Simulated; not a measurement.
Reaction (substitution at a C–O bond): `COB(N)OC` + `[OH][Ge]([OH])([Cl])[Cl]` → `C[O][Ge]([OH])([Cl])[Cl]` + `COB(N)O`

Program: an electronic-structure code. Geometries: PBE0-D4/def2-TZVP. ΔE: electronic, gas phase. CBS: MP2 limit from def2 TZ/QZ plus the TZ coupled-cluster correction, frozen cores. DFT in def2-TZVPP. For Ge outer-core shells are correlated without core-valence functions, which leaves a few kJ/mol of doubt a bond. Scalar relativity is left out up to krypton. One conformer a species, not always the lowest.

Problem. Is it downhill or uphill in electronic energy at CCSD(T)/CBS, and by how much? (Estimate.)

Solution. The program gave: Downhill: ΔE = -0.04 eV.

Problem. What do these levels give: PBE-D4, PBE, PBE0, HF/def2-TZVPP, MP2/def2-TZVPP, CCSD/CBS(def2)? (An estimate is asked.)

Solution. The calculation gave: PBE-D4 -0.04, PBE -0.03, PBE0 -0.02, HF/def2-TZVPP -0.02, MP2/def2-TZVPP -0.05, CCSD/CBS(def2) -0.04 eV.

Largest T1 diagnostic among the species: 0.011.

Wall times of runs on species here: CCSD(T)/def2-TZVPP single point (4 runs), 15 s to 4.2 min each. They ran on 2 to 8 threads of AMD EPYC 7R13 or Arm Neoverse V1 (where recorded), plus one NVIDIA H100 GPU for one of the runs. Some shared hosts and GPUs; development build.
